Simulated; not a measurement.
All-electron atom: the tungsten ion W13+ in [Kr] 4d10 4f11 5s2 6s2 (not the ground configuration). Method: scalar-relativistic Kohn-Sham, OLYP, spin-polarised, spherical densities, point nucleus; open shells are filled with parallel spins first (spin-orbit coupling, left out, can overturn this in heavy ions); computed with a radial shooting solver on a logarithmic mesh with Libxc functionals.

Unscreened Slater integrals over Kohn-Sham orbitals (hartree). They are taken over the spin-up orbitals.

integral      value
F0(6s,6s)   0.53175
F0(6s,4f)   0.69082
G3(6s,4f)  0.036271
F0(6s,5s)   0.63606
G0(6s,5s)  0.043050
F0(4f,4f)    1.7157
F2(4f,4f)   0.86309
F4(4f,4f)   0.55202
F6(4f,4f)   0.40028
F0(4f,5s)    1.1434
G3(4f,5s)   0.16006
F0(5s,5s)   0.96156

Derived for the open shells (J is the average intra-shell exchange parameter used in DFT+U). 4f: F4/F2 = 0.640, F6/F2 = 0.464, J = (286 F2 + 195 F4 + 250 F6)/6435 = 0.07064 hartree.

Time and hardware: the calculation behind this took 0.39 s (wall time) on one thread (processor not recorded).
